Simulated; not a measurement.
Isoelectronic series with 56 electrons, all held in the configuration [Xe] 6s2, which need not be the ground one along the series. All-electron calculation, Dirac Kohn-Sham, PBE, spin-unpolarised, spherical densities, point nucleus. Program: a radial shooting solver on a logarithmic mesh with Libxc functionals. Total energies (hartree) and orbital eigenvalues (hartree):

ion    E (hartree)      6s1/2      5p3/2      5p1/2      5s1/2
Ba      -8139.3267   -0.11867   -0.66493   -0.74104   -1.23596
Ce2+    -8864.1552   -0.61466   -1.56460   -1.68007   -2.28050
Nd4+    -9624.8949   -1.29577   -2.70422   -2.86865   -3.57586
Sm6+   -10421.9523   -2.13305   -4.04932   -4.27332   -5.08833
Gd8+   -11255.8174   -3.11514   -5.58621   -5.88166   -6.80553
Dy10+  -12127.0434   -4.23622   -7.30749   -7.68767   -8.72160
Er12+  -13036.2421   -5.49304   -9.20862   -9.68840  -10.83374
Yb14+  -13984.0829   -6.88384  -11.28667  -11.88260  -13.14088
Hf16+  -14971.2951   -8.40779  -13.53967  -14.27017  -15.64308
W18+   -15998.6720  -10.06469  -15.96629  -16.85184  -18.34121
Os20+  -17067.0752  -11.85486  -18.56567  -19.62896  -21.23679
Pt22+  -18177.4414  -13.77900  -21.33724  -22.60340  -24.33188
Hg24+  -19330.7894  -15.83814  -24.28072  -25.77755  -27.62901
Pb26+  -20528.2294  -18.03362  -27.39599  -29.15419  -31.13117
Po28+  -21770.9732  -20.36705  -30.68310  -32.73657  -34.84181
Rn30+  -23060.3466  -22.84033  -34.14222  -36.52839  -38.76482
Ra32+  -24397.8041  -25.45562  -37.77360  -40.53377  -42.90458
Th34+  -25784.9461  -28.21539  -41.57761  -44.75734  -47.26597

Timing: 18 timed runs behind this took 0.19 to 9.9 s of wall time each (median 0.21 s), on one thread of Intel Xeon Platinum 8259CL. The hosts were shared, so the times are rough.
